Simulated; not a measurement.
Reactions of CH$_{4}$AlBrS, SMILES `[CH3][Al]([SH])[Br]`.

Gas-phase electronic energies from the program, PBE0-D4/def2-TZVP geometries. CCSD(T)/CBS is the MP2 limit (def2-TZVPP, def2-QZVPP) plus CCSD(T) − MP2 in def2-TZVPP, frozen cores. This one scheme is used for every species. Elements past krypton have def2 core potentials. For Br, Ga, In outer-core shells are correlated without core-valence functions, which leaves a few kJ/mol of doubt a bond. Scalar relativity is left out up to krypton. Each species was taken in one conformer, which may not be the lowest.

**Question.** Order these by ΔE at CCSD(T)/CBS, lowest first. (An estimate is asked.)
A. `[CH3][Al]([SH])[Br]` + `[OH][Ga]([OH])[Br]` → `[SH][Al]([Br])[Br]` + `[CH3][Ga]([OH])[OH]`
B. `[CH3][Al]([SH])[Br]` + `CC=N` → `[CH3][AlH][Br]` + `N=CCS`
C. `[CH3][Al]([SH])[Br]` + CH₃OH → `O[CH2][Al]([SH])[Br]` + CH₄
D. `[CH3][Al]([SH])[Br]` + H₂S → `[SH][Al]([SH])[Br]` + CH₄
E. `[CH3][Al]([SH])[Br]` + `[NH2][Al]([SH])[SH]` → `[CH3][Al]([NH2])[SH]` + `[SH][Al]([SH])[Br]`
F. `[CH3][Al]([SH])[Br]` + `C[N](C)[In]([NH2])[Cl]` → `[CH3][Al]([NH2])[Br]` + `C[N](C)[In]([SH])[Cl]`
G. `[CH3][Al]([SH])[Br]` + `OCCN[SiH3]` → `O[CH2][Al]([SH])[Br]` + `CCN[SiH3]`

**Answer.** D (-1.14 eV), F (-0.65 eV), A (-0.33 eV), E (+0.04 eV), C (+0.21 eV), G (+0.46 eV), B (+1.81 eV).

Largest T1 diagnostic: 0.014, for `C[N](C)[In]([SH])[Cl]`.

Wall-clock times of runs on species here (3 to 14 atoms): PBE0-D4/def2-TZVPP single point (19 runs), 0.25 to 10 s each on 2 to 4 threads, plus one NVIDIA H100 GPU for 2 of the runs; PBE0-D4/def2-TZVP vibrational analysis (17 runs), 1.7 s to 5 min each on 2 to 4 threads. They ran on various AMD EPYC, Arm Neoverse and Intel Xeon processors (where recorded). Some hosts and some GPUs were shared with other jobs. The program was a development build.
